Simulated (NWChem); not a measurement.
# BNH4OCl2; SMILES of its parts N.OB(Cl)Cl

```xyz
9

B     -0.3115     0.0002     0.1645
Cl     0.7920     1.4882    -0.0203
Cl     0.6711    -1.5784     0.0774
O     -1.2644     0.0698     1.1806
H     -0.8576     0.0714     2.0513
N     -1.2002    -0.0069    -1.1876
H     -1.8252    -0.8163    -1.1785
H     -0.5976    -0.0579    -2.0101
H     -1.7565     0.8501    -1.2321
```
Atoms are numbered in this order, from 1.

Computed with NWChem. Pople sets run with spherical d functions. STO-3G and 3-21G are far too small for this property and stand as cheap habits. Geometry: optimised at PBE0/def2-SVP. GIAO values for the isolated, static molecule; σ is the absolute isotropic shielding, δ = σ(reference) − σ with the isolated reference molecule computed at the same levels (11B: boron trifluoride, 1H: tetramethylsilane, 15N: ammonia, 17O: water).

```csv
level,δ B1 (ppm),σ Cl2 (ppm),σ Cl3 (ppm),δ O4 (ppm),δ H5 (ppm),δ N6 (ppm),δ H7 (rotor mean) (ppm)
Hartree-Fock/STO-3G,-0.8,1129.6,1129.5,-21.8,-0.94,13.4,4.09
B3LYP/6-31G*,…,…,…,…,…,…,…
KT2/pcSseg-1,-7.4,843.2,843.3,101.6,1.26,77.8,2.86
```

**Question.** Fill in the missing entries.

**Answer.** 
- B3LYP/6-31G*, δ B1 (ppm): -2.3
- B3LYP/6-31G*, σ Cl2 (ppm): 869.7
- B3LYP/6-31G*, σ Cl3 (ppm): 869.8
- B3LYP/6-31G*, δ O4 (ppm): 67.5
- B3LYP/6-31G*, δ H5 (ppm): 0.89
- B3LYP/6-31G*, δ N6 (ppm): 55.9
- B3LYP/6-31G*, δ H7 (rotor mean) (ppm): 2.75
